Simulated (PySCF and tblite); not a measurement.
Values are calculated unless marked as measured or tabulated.
System: C₃H₈SeSi, numbered as in [CH2:1]1[CH2:2][Se:3][CH2:4][SiH2:5]1.

The path came from a restrained scan, a climbing-image band and a saddle search at GFN2-xTB; energies are PBE0/pcSseg-1 + D3(BJ), IEF-PCM acetonitrile//PBE0-D3(BJ)/def2-SVP, thermal terms GFN2-xTB. Rates follow Eyring's equation with the number of equivalent paths and no tunnelling. (PySCF 2.14 with density fitting, tblite 0.8.)

Spin–orbit effects of heavy atoms on shieldings are missing.

What barrier does the inversion of the 5-membered ring (1–2–3–4–5) meet, and how fast is it at 298 K?

The electronic barrier is 1.6 kcal/mol and ΔG‡(298 K) 1.8 kcal/mol, over a C1 saddle (envelope) with an imaginary mode of 111i cm⁻¹ (GFN2-xTB). With 2 equivalent paths, k is 5.8×10¹¹ s⁻¹, a mean lifetime of the start of 1.7 ps against this motion.

Timing: the calculation behind this (13 atoms in its input) took 3.9 min of wall time on one thread of AMD EPYC 7B13, with a peak memory of 0.87 GiB. The host was shared with other jobs.
